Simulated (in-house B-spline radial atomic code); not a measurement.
RPA and G0W0 for neutral moscovium, [Rn] 5f14 6d10 7s2 7p3, highest spin, as one setting changes: the highest l of the empty states. Start: PBE. A dash marks a level of low quasi-particle weight. Computed with a B-spline radial code for spherical atoms: all electrons, scalar-relativistic (spin-free one-electron X2C), finite nucleus, each spin shell either full or empty, empty states to the listed l with an (l + 1/2)⁻⁴ tail; G0W0 by contour deformation at full frequency.

Without the two-electron picture change, the correlation of inner shells comes somewhat too large for so heavy an element.

Spin-orbit coupling, left out, splits p levels strongly here.

```csv
highest l of the empty states,RPA summed (Eh),RPA extrapolated (Eh),G0W0 level (eV)
5,-9.3722,-11.38,-
6,-10.12,-11.404,-
7,?,?,?
8,-10.767,-11.33,-
9,?,?,?
10,-10.996,-11.262,-
11,-11.052,-11.24,-
```

What belongs in the row for 9?

RPA summed (Eh): -10.908; RPA extrapolated (Eh): -11.29; G0W0 level (eV): -.

What belongs in the row for 7?

RPA summed (Eh): -10.529; RPA extrapolated (Eh): -11.366; G0W0 level (eV): -.

Run times: 7 timed runs behind this needed 12 to 22 s of wall time each (median 17 s), on one thread of Intel Xeon Platinum 8375C (Ice Lake). The hosts were shared with other jobs.
